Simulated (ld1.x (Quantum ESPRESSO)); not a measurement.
Varying the RRKJ potential for uranium

Base potential:

```json
{
 "Element": "U",
 "Generator": "ld1.x (Quantum ESPRESSO) 7.5",
 "Type": "norm-conserving RRKJ (Kleinman–Bylander form)",
 "Functional": "revPBE",
 "Relativity": "scalar-relativistic",
 "Frozen core": "[Xe] 4f14 5d10",
 "Valence charge": "14",
 "Reference configuration": "5f3 6s2 6p6 6d1 7s1 7p0 (charge +1)",
 "Partial waves": "6s (bound): rc 1.55 bohr; 6p (bound): rc 2.80 bohr; 5f (bound): rc 1.45 bohr; 6d (bound): rc 2.95 bohr",
 "Local potential": "the d channel",
 "Core correction": "Bessel-smoothed model core inside 1.35 bohr",
 "rho0": "0.01"
}
```

Occupied shells without a wave of their own: 7s. They enter only through the test configuration that unscreens the potential, and ld1.x also counts them in the model core charge.

Cutoffs, loose and tight: the cutoffs (Ry, on a coarse ladder) from which the occupation-weighted sum of valence levels, in a spherical-Bessel basis at the reference potential, stays within 10 and 1 mRy of its value at 400 Ry. They do not see the model core or the augmentation charge, which bear on the density cutoff. Test errors are all-electron minus pseudo excitation energies from the reference, over the configurations 5f3 6s2 6p6 6d1 7s2 7p0; 5f3 6s2 6p6 6d1 7s0 7p0; 5f3 6s2 6p6 6d0 7s0 7p0; 5f3 6s2 6p6 6d0 7s2 7p0; 5f4 6s2 6p6 6d0 7s1 7p0; 5f4 6s2 6p6 6d0 7s2 7p0; 5f3 6s2 6p5 6d1 7s2 7p0. A dash means not determined; rows that change the core or the reference have their own tests. The largest error is taken over the tests solved by every variant that gives reliable tests at all: 5f3 6s2 6p5 6d1 7s2 7p0; 5f3 6s2 6p6 6d0 7s0 7p0; 5f3 6s2 6p6 6d0 7s2 7p0; 5f3 6s2 6p6 6d1 7s0 7p0; 5f4 6s2 6p6 6d0 7s1 7p0.

With those shells counted twice in exchange and correlation these files are broken, and their errors move erratically; no question is asked of them.

| change | outcome | cutoff, loose | cutoff, tight | bound ghosts | largest test error (meV) |
| --- | --- | --- | --- | --- | --- |
| base | generated, misses its reference levels by 1.18 eV | 90 Ry | 100 Ry | none | -2486 |
| core correction none | generated, misses its reference levels by 1.18 eV | 90 Ry | 100 Ry | none | -2265 |
| core correction Bessel-smoothed model core inside 0.64 bohr | generated, misses its reference levels by 1.18 eV | 90 Ry | 100 Ry | none | -2487 |
| core correction Bessel-smoothed model core inside 0.78 bohr | generated, misses its reference levels by 1.18 eV | 90 Ry | 100 Ry | none | -2487 |
| core correction Bessel-smoothed model core inside 1.04 bohr | generated, misses its reference levels by 1.18 eV | 90 Ry | 100 Ry | none | -2487 |
| core correction Bessel-smoothed model core inside 1.14 bohr | generated, misses its reference levels by 1.18 eV | 90 Ry | 100 Ry | none | -2487 |
| core correction Bessel-smoothed model core inside 1.40 bohr | generated, misses its reference levels by 1.18 eV | 90 Ry | 100 Ry | none | -2486 |
| core correction Bessel-smoothed model core inside 1.56 bohr | generated, misses its reference levels by 1.18 eV | 90 Ry | 100 Ry | none | -2484 |
| core correction Bessel-smoothed model core inside 1.70 bohr | generated, misses its reference levels by 1.18 eV | 90 Ry | 100 Ry | none | -2482 |

Run times: 9 timed runs behind this took 2.5 to 4.8 s of wall time each (median 2.8 s), on one thread (processor not recorded).
